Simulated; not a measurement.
Reaction (atomization): `CC[Si](N)(N)Cl` → 2 C• + Cl• + 9 H• + 2 N• + Si•

Isolated molecules relaxed with PBE0-D4/def2-TZVP; ΔE leaves out vibrations. CCSD(T)/CBS is the MP2 limit (def2-TZVPP, def2-QZVPP) plus CCSD(T) − MP2 in def2-TZVPP, frozen cores. This one scheme is used for every species, atoms too. DFT in def2-TZVPP. No spin–orbit coupling; open shells (•) take unrestricted orbitals. Spin–orbit coupling would lower the free atoms: a little for C, Cl, Si. Each species was taken in one conformer, which may not be the lowest.

Question: What is ΔE at CCSD(T)/CBS? (An estimate is asked.)

Answer: Computed: +5601.0 kJ/mol.

Question: What do these levels give: r2SCAN-D4, PBE0-D4, ωB97X-V, ωB97M-V, B2PLYP, PBE0, HF/def2-TZVPP, CCSD/def2-TZVPP, CCSD(T)/def2-TZVPP, SCS-MP2/def2-QZVPP, HF/CBS(def2), MP2/CBS(def2)? (An estimate is asked.)

Answer: The calculation gave: r2SCAN-D4 5587.8, PBE0-D4 5602.2, ωB97X-V 5620.2, ωB97M-V 5626.7, B2PLYP 5531.0, PBE0 5570.0, HF/def2-TZVPP 4049.2, CCSD/def2-TZVPP 5362.0, CCSD(T)/def2-TZVPP 5437.7, SCS-MP2/def2-QZVPP 5616.7, HF/CBS(def2) 4060.6, MP2/CBS(def2) 5672.0 kJ/mol.

Largest T1 diagnostic among the species: 0.012.

From PBE to PBE0 (25 % exact exchange), in def2-TZVPP and without D4, ΔE moves by −73.0 kJ/mol: exact exchange takes away binding that semilocal exchange gives to molecules. The D4 term adds +60.2 kJ/mol with B3LYP and +32.1 kJ/mol with PBE0; it sums over pairs of atoms, weighted by their polarisabilities, and B3LYP, whose exchange is more repulsive, gets the larger term.

B3LYP here is the variant with VWN-RPA as its local correlation; programs differ in this.

For atomizations the MP2-based limit and the directly extrapolated one differ by several kJ/mol either way, and by 10 to 25 for some Ge, Se and Sn compounds, so smaller differences from it don't rank the levels.

Wall-clock times of runs on species here (15 atoms): PBE0-D4/def2-TZVPP single point, 4.3 s; r2SCAN-D4/def2-TZVPP single point, 4.5 s; wB97X-V/def2-TZVPP single point, 5 s; MP2/def2-QZVPP single point, 9 s; CCSD(T)/def2-TZVPP single point, 10 s; PBE0-D4/def2-TZVP relaxation, 26 s. They ran on one NVIDIA H100 GPU, with 2 threads of AMD EPYC 7R13. The hosts and some GPUs were shared with other jobs. The program was a development build.
